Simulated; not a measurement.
Coupled-cluster diagnostics for (CuMe)2 ring (C2H6Cu2).

Geometry of the singlet (PBE0-D4/def2-SVP):

```xyz
10

Cu   -0.836   -0.482   -0.420
C    -0.705    1.725    0.246
Cu    0.915    0.567    0.470
C     0.694   -1.740   -0.253
H    -0.493    2.581   -0.416
H    -1.048    2.119    1.217
H    -1.651    1.287   -0.200
H     0.460   -2.594    0.404
H     1.014   -2.137   -1.231
H     1.651   -1.327    0.185
```

Correlated methods freeze 20 core orbitals.

**Question.** Estimate the CCSD(T) correlation energy, the shares of MP2 and (T), T1 and the reference's ⟨S²⟩ for: charge 0, singlet, own geometry in def2-TZVP; and the rough time on 4 threads of Arm Neoverse V2 on a shared host.

**Answer.** 
```
                          state      basis  correlation (eV)  MP2 share (%)  (T) share (%)     T1  ⟨S²⟩ (pure)  wall time
charge 0, singlet, own geometry  def2-TZVP           -33.070          103.7            3.9  0.028  0.00 (0.00)       64 s
```
Customary marks for T1 are 0.02 (closed shells), 0.045 (open shells) and about 0.05 (3d metals). T1 exceeds 0.02 in 1 of 1 rows and 0.045 in 0; the higher it lies, the less the single-reference result can be trusted.
